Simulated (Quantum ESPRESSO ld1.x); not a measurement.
Q: Neutral radium, configuration [Rn] 7s2. Calculated with ld1.x of Quantum ESPRESSO 7.5: scalar-relativistic Kohn-Sham, LDA (Slater exchange, Perdew-Wang correlation), spin-polarised, spherical densities, point nucleus. Some entries of the table are withheld. Estimate them.

orbital  occ.  eigenvalue (hartree)  <r> (bohr)  <r^2> (bohr^2)
1s          2              -3828.00     0.01456       0.0002961
2s          2              -703.543     0.06119        0.004451
2p          6              -592.746     0.05641        0.003898
3s          2              -174.503      0.1579             (1)
3p          6              -143.396         (2)         0.03015
3d         10              -114.579      0.1463         0.02503
4s          2              -42.7800      0.3440          0.1335
4p          6              -32.6048      0.3690             (3)
4d         10                   (4)      0.3845          0.1702
4f         14              -10.0250      0.3877          0.1773
5s          2              -8.91377      0.7309          0.5974
5p          6              -5.86539      0.8254          0.7653
5d         10                   (5)      0.9962           1.131
6s          2              -1.29318       1.671           3.123
6p          6              -0.61382       2.096           4.968
7s          2              -0.12572       4.678           24.72

A: 
(1) 3s <r^2> (bohr^2): 0.02854
(2) 3p <r> (bohr): 0.1612
(3) 4p <r^2> (bohr^2): 0.1546
(4) 4d eigenvalue (hartree): -21.7576
(5) 5d eigenvalue (hartree): -2.54508

The calculation behind this took 2.1 s on one thread (processor not recorded).
